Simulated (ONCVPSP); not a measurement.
**Te: ONCV pseudisation with LDA (Perdew-Wang 92), scalar-relativistic reference atom.**

* Element: Te
* Generator: ONCVPSP 4.0.1
* Type: optimised norm-conserving Vanderbilt (ONCV)
* Functional: LDA (Perdew-Wang 92)
* Relativity: scalar-relativistic
* Frozen core: [Kr]
* Valence charge: 16
* Reference configuration: 4d10 5s1 5p5
* Partial waves: 5s: rc 1.65 bohr, ncon 4, nbas 8, qcut 4.7 1/bohr, 2 projectors, debl 2.5 Ha; 5p: rc 2.20 bohr, ncon 4, nbas 7, qcut 3.6 1/bohr, 3 projectors, debl 1.5 Ha; 4d: rc 1.50 bohr, ncon 3, nbas 8, qcut 9.4 1/bohr, 2 projectors, debl 2.5 Ha
* Local potential: polynomial inside 1.35 bohr (lpopt 3, dvloc0 0 Ha)
* Core correction: Teter function, parameters optimised by the program

All-electron outer shells of the reference configuration (LDA (PZ), scalar-relativistic, ld1.x):

```json
{"shell": "4s", "level (eV)": "-165.39", "outermost node (bohr)": "0.38", "outermost maximum (bohr)": "0.70"}
{"shell": "4p", "level (eV)": "-115.58", "outermost node (bohr)": "0.38", "outermost maximum (bohr)": "0.74"}
{"shell": "4d", "level (eV)": "-43.03", "outermost node (bohr)": "0.36", "outermost maximum (bohr)": "0.81"}
{"shell": "5s", "level (eV)": "-16.12", "outermost node (bohr)": "0.91", "outermost maximum (bohr)": "1.77"}
{"shell": "5p", "level (eV)": "-6.66", "outermost node (bohr)": "1.00", "outermost maximum (bohr)": "2.14"}
```

(1) Does this generation succeed?

Results:

(1) No. ONCVPSP 4.0.1 stopped with "ERROR pspot: first pseudo wave function has node, program will stop": the optimised pseudo-wave of the first projector has a node, so the radial equation cannot be inverted for a potential. It happened in the s channel.

Timing: the ONCVPSP run behind this lasted 0.19 s of wall time on one thread (processor not recorded).
